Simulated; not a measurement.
Coupled-cluster diagnostics for Al(NMe2)3 (C6H18AlN3).

Geometry of the singlet (r2SCAN-D4/def2-SVP):

Cartesian coordinates in Å:
```
Al 0.001 -0.002 0.000
N -0.472 -1.714 0.225
C -1.844 -2.160 0.325
C 0.473 -2.804 0.326
H -2.102 -2.889 -0.472
H -2.540 -1.310 0.232
H -2.055 -2.660 1.295
H 1.509 -2.433 0.261
H 0.376 -3.350 1.288
H 0.336 -3.556 -0.481
N 1.529 0.405 -0.841
C 2.289 1.608 -0.584
C 2.140 -0.431 -1.851
H 3.321 1.381 -0.240
H 1.808 2.216 0.200
H 2.388 2.245 -1.489
H 1.533 -1.332 -2.035
H 2.246 0.102 -2.821
H 3.159 -0.766 -1.560
N -1.056 1.306 0.616
C -1.927 1.163 1.761
C -1.131 2.623 0.023
H -1.684 1.895 2.561
H -1.838 0.155 2.199
H -2.996 1.321 1.499
H -0.468 2.698 -0.854
H -2.160 2.866 -0.318
H -0.835 3.423 0.735
```

Correlated methods freeze 14 core orbitals.

Question: Estimate the CCSD(T) correlation energy, the shares of MP2 and (T), T1 and the reference's ⟨S²⟩ for: charge 0, singlet, own geometry in def2-TZVP; and the rough time on 2 threads of AMD EPYC 7R13 on a shared host and a share (18 GiB) of an NVIDIA H100 80GB HBM3.

Answer: 
```csv
state,basis,correlation (eV),MP2 share (%),(T) share (%),T1,⟨S²⟩ (pure),wall time
"charge 0, singlet, own geometry",def2-TZVP,-51.534,91.0,3.8,0.011,0.00 (0.00),48 s
```
Customary marks for T1 are 0.02 (closed shells), 0.045 (open shells) and about 0.05 (3d metals). T1 stays under 0.02 throughout.
